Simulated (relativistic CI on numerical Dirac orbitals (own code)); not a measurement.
## Line list: Electric-dipole lines, Fr55+

These numbers are calculated, not measured: Dirac-Coulomb-Breit CI, KLI orbitals optimised for each configuration, a model potential for QED, unscaled Slater integrals (own radial code, finite nucleus).

CI space (outside the closed core [Ar] 3d10): 4s2 4p2, 4s 4p3, 4s2 4p 4d, 4p4, 4s2 4d2, 4s2 4p 4f, 4s 4p2 4d, 4s2 4f2, 4s 4p2 4f, 4p2 4d2, 4s2 4d 4f, 4p3 4d, 4s 4p 4d2, 4p2 4f2, 4p3 4f, 4s 4p 4d 4f, 4s 4p 4f2, 4p2 4d 4f, 4s2 4d 5s, 4s2 4p 5s, 4s2 4f 5s, 4p3 5s, 4s2 4p 5p, 4s 4p 4d 5s, 4s2 4p 5d, 4s 4p2 5s, 4s 4p 4f 5s, 4p2 4d 5s, 4s2 4p 5f, 4s 4p2 5p, 4s2 4p 5g, 4p2 4f 5s, 4s 4p2 5d, 4s2 5s2, 4s 4p2 5f, 4s2 4p 6s. Levels of other configurations are missing.

```tsv
λ vac (Å)	Lower	Upper	A (s⁻¹)	log gf	S velocity/length
27.078	4s2 4p 4d 3F°_2 [6]	4s2 4d2 3F_2 [72]	3.63e+12	0.30	1.00
27.530	4s 4p2 4d 3D_1 [12]	4s 4p 4d2 5F°_1 [103]	5.82e+12	0.30	0.95
27.598	4s 4p3 3D°_1 [5]	4s 4p2 4d 3F_2 [50]	3.26e+12	0.27	1.01
27.599	4s 4p2 4d 3D_2 [13]	4s 4p 4d2 3D°_2 [104]	6.00e+12	0.53	0.94
27.600	4s2 4p2 3P_0 [1]	4s2 4p 4d 3D°_1 [7]	5.57e+12	0.28	1.01
27.693	4s2 4p2 3P_1 [2]	4s2 4p 4d 3P°_1 [24]	3.65e+12	0.10	1.00
27.708	4s2 4p 4d 3P°_2 [10]	4s2 4d2 3P_1 [78]	4.19e+12	0.16	0.98
27.835	4s2 4p2 3P_1 [2]	4s2 4p 4d 3D°_2 [22]	2.02e+12	0.07	1.01
27.857	4s 4p3 3P°_2 [4]	4s 4p2 4d 3D_2 [44]	4.23e+12	0.39	1.00
27.923	4s 4p3 3P°_2 [4]	4s 4p2 4d 3P_1 [43]	2.68e+12	-0.03	1.00
27.935	4s 4p3 3D°_1 [5]	4s 4p2 4d 3D_1 [48]	4.75e+12	0.22	1.00
27.979	4s2 4p 4d 3P°_2 [10]	4s2 4d2 3P_2 [76]	2.73e+12	0.21	1.00
27.988	4s 4p3 3P°_2 [4]	4s 4p2 4d 3D_3 [42]	3.39e+12	0.44	1.01
28.012	4s 4p3 3D°_3 [15]	4s 4p2 4d 3F_4 [110]	2.73e+12	0.46	1.01
28.049	4s2 4p2 1D_2 [3]	4s2 4p 4d 3F°_3 [23]	3.48e+12	0.46	1.01
28.071	4s2 4p 4f 3G_4 [31]	4s2 4d 4f 3H°_5 [195]	3.10e+12	0.61	1.01
28.182	4s2 4p2 1D_2 [3]	4s2 4p 4d 3D°_2 [22]	2.91e+12	0.24	1.00
28.259	4s2 4p 4f 3G_3 [26]	4s2 4d 4f 3H°_4 [186]	3.69e+12	0.60	1.00
28.343	4s2 4p 4d 3F°_3 [11]	4s2 4d2 1G_4 [75]	2.86e+12	0.49	1.01
28.459	4s2 4p 4d 3F°_3 [11]	4s2 4d2 3F_3 [74]	1.79e+12	0.18	1.00
28.658	4s2 4p 4d 3D°_1 [7]	4s2 4d2 3F_2 [72]	4.74e+12	0.47	1.01
32.033	4s2 4p2 3P_2 [8]	4s 4p3 1P°_1 [59]	3.35e+12	0.19	0.99
32.124	4s2 4p 4d 3D°_2 [22]	4s 4p2 4d 3F_2 [131]	3.18e+12	0.39	0.99
32.302	4s2 4p 4d 3F°_4 [27]	4s 4p2 4d 3F_4 [162]	2.69e+12	0.58	0.99
32.484	4s2 4p 4d 3F°_3 [11]	4s 4p2 4d 1F_3 [70]	1.51e+12	0.22	0.99
32.584	4s2 4p 4d 3F°_3 [23]	4s 4p2 4d 3F_3 [124]	3.12e+12	0.54	0.99
32.602	4s2 4p 4d 3F°_4 [27]	4s 4p2 4d 3D_3 [158]	2.51e+12	0.45	0.97
32.628	4s2 4p 4d 3F°_2 [6]	4s 4p2 4d 3G_3 [46]	2.57e+12	0.46	1.00
32.769	4s2 4p2 1D_2 [3]	4s 4p3 3S°_1 [19]	2.18e+12	0.02	0.99
32.917	4s 4p2 4d 3D_2 [13]	4p3 4d 3F°_3 [83]	1.57e+12	0.25	1.00
32.957	4s2 4p2 1D_2 [3]	4s 4p3 1D°_2 [18]	2.45e+12	0.30	0.99
33.082	4s2 4p 4d 3D°_1 [7]	4s 4p2 4d 3F_2 [50]	2.64e+12	0.34	1.00
33.493	4s2 4p 4d 3F°_2 [6]	4s 4p2 4d 3F_2 [41]	1.31e+12	0.04	0.98
33.588	4s2 4p 4d 3F°_3 [11]	4s 4p2 4d 3F_4 [64]	1.17e+12	0.25	1.00
33.652	4s2 4p 4d 3P°_2 [10]	4s 4p2 4d 3D_3 [63]	1.97e+12	0.37	1.00
33.791	4s2 4p2 3P_2 [8]	4s 4p3 3P°_2 [51]	2.27e+12	0.29	1.00
33.801	4s 4p3 1D°_2 [18]	4p4 1D_2 [91]	2.66e+12	0.36	0.99
34.252	4s 4p3 3D°_1 [5]	4p4 3P_2 [34]	1.13e+12	0.00	0.99
46.102	4s2 4p2 3P_2 [8]	4s2 4p 4d 3D°_3 [32]	1.42e+12	0.50	1.01
46.204	4s 4p3 3D°_3 [15]	4s 4p2 4d 3F_4 [64]	6.75e+11	0.29	1.01
47.433	4s 4p3 1D°_2 [18]	4s 4p2 4d 1F_3 [70]	9.68e+11	0.36	1.01
47.627	4s2 4p2 3P_1 [2]	4s2 4p 4d 3P°_2 [10]	6.16e+11	0.02	1.01
47.881	4s 4p3 3P°_2 [4]	4s 4p2 4d 3D_3 [20]	5.06e+11	0.09	1.01
48.448	4s2 4p2 1D_2 [3]	4s2 4p 4d 3F°_3 [11]	5.07e+11	0.10	1.02
48.878	4s2 4p 4d 3D°_3 [32]	4s2 4d2 3F_4 [93]	1.33e+12	0.63	1.02
```

Terms are leading LS components. Brackets give the number of a level in order of energy, since labels repeat. The list gives strong lines, with weight on those to low levels, among the lowest 400 of 1751 levels, so that lines to higher ones, which can be the strongest, are missing. Levels whose partners in the same complex of configurations lie outside the list can be far off, and so can their lines. Rates are taken at the computed energies, electric ones in the length gauge. A velocity-to-length ratio far from 1 marks an uncertain rate.

At this charge energies of transitions that change n are usually good to better than 1 %, and those within a shell (Δn = 0) to a few per cent.

Task: From the table, what is the radiative lifetime of 4s2 4d2 3F_2?

Result: The listed rates from this level add up to about 8.37e+12 s⁻¹, 99 % of its decay; with all channels τ = 1.19e-13 s.

LS names give the leading component of a level, which can be under half, so a name can repeat, a term be missing and a line seem to break the LS rules.

The run behind this needed 3 s (wall time) on one thread (processor not recorded).
